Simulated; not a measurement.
Reactions of `CC(O)CCO`.

Gas-phase electronic energies from the program, PBE0-D4/def2-TZVP geometries. CCSD(T)/CBS is the MP2 limit (def2-TZVPP, def2-QZVPP) plus CCSD(T) − MP2 in def2-TZVPP, frozen cores. This one scheme is used for every species, atoms too. DFT in def2-TZVPP. Open shells (•) are unrestricted, without spin–orbit coupling. Spin–orbit coupling would lower the free atoms: a little for C, O. One conformer a species, not always the lowest.

```csv
reaction,ωB97M-V (eV),CCSD/CBS(def2) (eV),CCSD(T)/CBS(def2) (eV)
`CC(O)CCO` + H₂ → `OCCCO` + CH₄,-0.42,-0.46,-0.41
`CC(O)CCO` + `CN[SiH](O)O` → `CN(C)[SiH](O)O` + `OCCCO`,0.57,0.59,0.59
`CC(O)CCO` → 4 C• + 10 H• + 2 O•,65.31,64.32,65.22
`CC(O)CCO` + H₂O → `CC(O)CO` + CH₃OH,0.59,0.62,0.65
`CC(O)CCO` + CH₄ → `CC(C)CCO` + H₂O,-0.12,-0.21,-0.21
`CC(O)CCO` + `C#N` → `N#CCCO` + ethanol,-0.06,-0.06,-0.03
```

Largest T1 diagnostic: 0.014, for `C#N`.

Wall-clock times of runs on species here: PBE0-D4/def2-TZVP vibrational analysis (9 runs), 0.15 s to 2.9 min each. They ran on 2 to 4 threads of Arm Neoverse V1 or Arm Neoverse V2 (where recorded). Some shared hosts; development build.
